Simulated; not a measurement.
Species: the uranium ion U+. Configuration: [Rn] 5f3 7s2 (the NIST ground configuration).

Calculated with a radial shooting solver on a logarithmic mesh with Libxc functionals: scalar-relativistic Kohn-Sham, r2SCAN, spin-unpolarised, spherical densities, finite nucleus; meta-GGA in the generalised Kohn-Sham scheme; Fermi nuclear charge, rms radius 5.8571 fm.

Energy parts (hartree):
total: -27964.4835
kinetic: 32843.7632
electron-nucleus: -70721.0093
Hartree: 10384.5736
exchange-correlation: -471.8111

Orbitals (lengths in bohr, moments of r in powers of bohr):
| orbital | occ. | eigenvalue (hartree) | <r> |
|---|---|---|---|
| 1s | 2 | -4265.069 | 0.01366 |
| 2s | 2 | -799.0783 | 0.05732 |
| 2p | 6 | -664.2652 | 0.05340 |
| 3s | 2 | -202.5169 | 0.1478 |
| 3p | 6 | -164.9499 | 0.1520 |
| 3d | 10 | -132.1768 | 0.1384 |
| 4s | 2 | -52.13303 | 0.3202 |
| 4p | 6 | -39.81514 | 0.3445 |
| 4d | 10 | -27.32008 | 0.3578 |
| 4f | 14 | -14.09766 | 0.3547 |
| 5s | 2 | -11.83258 | 0.6691 |
| 5p | 6 | -8.03672 | 0.7522 |
| 5d | 10 | -3.98363 | 0.8839 |
| 5f | 3 | -0.38354 | 1.456 |
| 6s | 2 | -2.07456 | 1.477 |
| 6p | 6 | -1.15249 | 1.806 |
| 7s | 2 | -0.36555 | 3.736 |

The highest occupied level is 7s at -9.947 eV. Summed over all electrons, <r^2> = 84.62 bohr^2, which gives a Langevin (diamagnetic) susceptibility term of -67 x 10^-6 cm^3/mol. The density falls to 0.001 e/bohr^3 at r = 5.02 bohr. The electron density at the nucleus is 6.763e+06 e/bohr^3 (large components only).

The run behind this took 0.17 s of wall time on one thread (processor not recorded).
